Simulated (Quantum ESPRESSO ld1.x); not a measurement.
Species: Es2+. Configuration: [Rn] 5f11. Calculated with ld1.x of Quantum ESPRESSO 7.5: Dirac Kohn-Sham, revPBE, spin-unpolarised, spherical densities, point nucleus; open shells are shared between the two j in proportion to 2j + 1; speed of light set to 685.18 atomic units (5 times the physical value, a model run).

Spin-orbit splittings of the eigenvalues, e(l+1/2) - e(l-1/2), with zeta = 2 splitting/(2l+1) and mean radii in bohr:

shell  occ.  splitting (eV)  zeta (eV)  <r> j=l-1/2  <r> j=l+1/2
2p        6           151.2      100.8      0.05320      0.05359
3p        6           34.75      23.17       0.1484       0.1490
3d       10           9.703      3.881       0.1287       0.1289
4p        6           9.297      6.198       0.3286       0.3298
4d       10           2.394     0.9576       0.3234       0.3238
4f       14          0.7355     0.2102       0.3056       0.3058
5p        6           2.351      1.567       0.6930       0.6958
5d       10          0.5118     0.2047       0.7605       0.7616
5f       11         0.08483    0.02424        1.053        1.054
6p        6          0.3309     0.2206        1.725        1.734

The calculation behind this took 0.83 s of wall time on one thread (processor not recorded).
